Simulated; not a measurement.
Species: Db+. Configuration: [Rn] 5f14 6d2 7s2. Calculated with a radial shooting solver on a logarithmic mesh with Libxc functionals: scalar-relativistic Kohn-Sham, PBEsol, spin-polarised, spherical densities, finite nucleus; open shells are filled with parallel spins first (spin-orbit coupling, left out, can overturn this in heavy ions); Fermi nuclear charge, rms radius 5.96 fm (estimated from 0.836 A^(1/3) + 0.57 fm).

Unscreened Slater integrals over Kohn-Sham orbitals (eV). They are taken over the spin-up orbitals.

integral,value
"F0(6d,6d)",10.875
"F2(6d,6d)",5.6735
"F4(6d,6d)",3.7356
"F0(6d,7s)",9.3780
"G2(6d,7s)",3.7240
"F0(6d,5f)",13.816
"F2(6d,5f)",3.8668
"F4(6d,5f)",1.9024
"G1(6d,5f)",1.6517
"G3(6d,5f)",1.3294
"G5(6d,5f)",1.0274
"F0(6d,6p)",12.943
"F2(6d,6p)",5.9415
"G1(6d,6p)",6.3866
"G3(6d,6p)",3.9810
"F0(7s,7s)",8.5520
"F0(7s,5f)",10.868
"G3(7s,5f)",0.51560
"F0(7s,6p)",10.395
"G1(7s,6p)",1.1890
"F0(5f,5f)",27.450
"F2(5f,5f)",13.737
"F4(5f,5f)",9.0377
"F6(5f,5f)",6.6660
"F0(5f,6p)",20.174
"F2(5f,6p)",8.3723
"G2(5f,6p)",4.7665
"G4(5f,6p)",3.6219
"F0(6p,6p)",17.363
"F2(6p,6p)",9.4907

Derived for the open shells (J is the average intra-shell exchange parameter used in DFT+U). 6d: Racah B = F2/49 - 5 F4/441 = 0.07343 eV, C = 35 F4/441 = 0.2965 eV, C/B = 4.04, F4/F2 = 0.658, J = (F2 + F4)/14 = 0.6721 eV.

Run time: the calculation behind this took 0.4 s (wall time) on one thread (processor not recorded).
